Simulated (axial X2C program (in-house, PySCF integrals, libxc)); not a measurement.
Which molecule has these constants?

Computed with an in-house all-electron X2C program for linear molecules (integrals from PySCF), spin-free (one-electron X2C) or two-component (2c: spin–orbit coupling with atomic mean-field Coulomb and Gaunt terms, which also bring small scalar terms), in Dyall basis sets with cores contracted in-house; open shells are unrestricted.

A two-component CCSD(T) calculation in a Dyall 3-zeta basis gave Re = 4.547 Å, ωe = 68.0 cm⁻¹, De = 0.41 eV, Ω = 1/2.

Task: Which molecule is it?
A. NaCs⁺
B. NaAu⁺
C. NaBa⁺
D. NaAt⁺
E. NaRe⁺

Result: A. The others have NaRe⁺ 3.171 Å and 136.6 cm⁻¹ (Ω = 5/2); NaAu⁺ 3.046 Å and 114.0 cm⁻¹ (Ω = 1/2); NaAt⁺ 3.244 Å and 124.6 cm⁻¹ (Ω = 3/2); NaBa⁺ 3.930 Å and 108.9 cm⁻¹ (Ω = 0).

Frozen shells (counts by l): NaCs⁺ Cs 4s3p2d, Na 2s1p, 9 electrons correlated; NaRe⁺ Re 5s4p2d1f, Na 1s, 15 electrons correlated; NaAu⁺ Au 5s4p2d1f, Na 2s1p, 11 electrons correlated; NaAt⁺ At 5s4p3d1f, Na 2s1p, 7 electrons correlated; NaBa⁺ Ba 4s3p2d, Na 2s1p, 10 electrons correlated. Coupled cluster in natural virtuals with an MP2 remainder. Where the outer core of a metal is frozen, bonds come out longer and ionisation energies lower.

Each entry is the lowest single determinant of a limited PBE0 search at one distance. De goes to single-determinant-based atoms at the same level (for ions the charge split of lowest energy) and is withheld (n/a) where an atom does not fit its ground term or J level. Main or longest-lived isotopes. One determinant is a doubtful description, or other states lie close, for NaRe⁺, NaBa⁺; these need not be ground states, and all values refer to the states named. With several unpaired electrons the Ω given is that of one determinant, not necessarily of the lowest component.

Run times: 5 timed runs behind this (inputs of 2 atoms) took 13 to 64 s of wall time each (median 28 s), on one thread of Arm Neoverse V1 or Intel Xeon Platinum 8581C (Emerald Rapids), where recorded. Some hosts were shared with other jobs.
